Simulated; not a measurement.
Species: the radon ion Rn+. Configuration: [Xe] 4f14 5d9 6s2 6p6 (not the ground configuration).

Method: Dirac Kohn-Sham, PBE, spin-unpolarised, spherical densities, finite nucleus; open shells are shared between the two j in proportion to 2j + 1; Fermi nuclear charge, rms radius 5.6915 fm; computed with a radial shooting solver on a logarithmic mesh with Libxc functionals.

Energy parts (eV):
| part | energy |
|---|---|
| total | -642462.03 |
| kinetic | 761062.99 |
| electron-nucleus | -1635423.23 |
| Hartree | 243424.37 |
| exchange-correlation | -11526.17 |

Orbitals (lengths in bohr, moments of r in powers of bohr):
| orbital | occ. | eigenvalue (eV) | <r^4> |
|---|---|---|---|
| 1s1/2 | 2 | -98371.71 | 2.787e-07 |
| 2s1/2 | 2 | -17910.94 | 0.00003909 |
| 2p1/2 | 2 | -17242.91 | 0.00002275 |
| 2p3/2 | 4 | -14492.50 | 0.00003891 |
| 3s1/2 | 2 | -4404.429 | 0.001400 |
| 3p1/2 | 2 | -4099.138 | 0.001201 |
| 3p3/2 | 4 | -3477.056 | 0.001780 |
| 3d3/2 | 4 | -2977.957 | 0.001149 |
| 3d5/2 | 6 | -2847.695 | 0.001290 |
| 4s1/2 | 2 | -1062.181 | 0.02967 |
| 4p1/2 | 2 | -927.1852 | 0.03080 |
| 4p3/2 | 4 | -770.8003 | 0.04449 |
| 4d3/2 | 4 | -551.4759 | 0.04921 |
| 4d5/2 | 6 | -522.3311 | 0.05472 |
| 4f5/2 | 6 | -236.0441 | 0.06975 |
| 4f7/2 | 8 | -228.9961 | 0.07366 |
| 5s1/2 | 2 | -216.1927 | 0.6156 |
| 5p1/2 | 2 | -167.0499 | 0.7804 |
| 5p3/2 | 4 | -134.0034 | 1.152 |
| 5d3/2 | 3.6 | -62.9497 | 2.408 |
| 5d5/2 | 5.4 | -58.3686 | 2.737 |
| 6s1/2 | 2 | -32.6881 | 19.32 |
| 6p1/2 | 2 | -20.3894 | 36.76 |
| 6p3/2 | 4 | -16.0314 | 60.65 |

The highest occupied level is 6p3/2 at -16.031 eV. The density falls to 0.001 e/bohr^3 at r = 4.25 bohr.

The run behind this took 0.19 s of wall time on one thread (processor not recorded).
